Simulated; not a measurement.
Values are calculated unless marked as measured or tabulated.
Rn56+, 30 electrons, occupied as [Ar] 3d10 4s2 (the NIST ground configuration).

Level of theory: scalar-relativistic Kohn-Sham, BLYP, spin-polarised, spherical densities, finite nucleus; Fermi nuclear charge, rms radius 5.6915 fm (a radial shooting solver on a logarithmic mesh with Libxc functionals).

Energy parts (eV):
part                       energy
total                  -572297.61
kinetic                 664802.27
electron-nucleus      -1325029.61
Hartree                  95951.92
exchange-correlation     -8022.17

Orbitals (lengths in bohr, moments of r in powers of bohr):
orbital  occ.  eigenvalue (eV)       <r^4>  <1/r>
1s          2        -101838.6   2.782e-07  109.2
2s          2        -21167.99  0.00003894  25.76
2p          6        -18453.18  0.00003326  22.23
3s          2        -7454.016    0.001280  9.722
3p          6        -6678.285    0.001418  8.721
3d         10        -5967.408    0.001041  8.151
4s          2        -3686.479     0.01729  4.813

The highest occupied level is 4s at -3686.5 eV. Summed over all electrons, <r^2> = 0.7467 bohr^2, which gives a Langevin (diamagnetic) susceptibility term of -0.591 x 10^-6 cm^3/mol.

Timing: the run behind this took 0.14 s of wall time on one thread (processor not recorded).
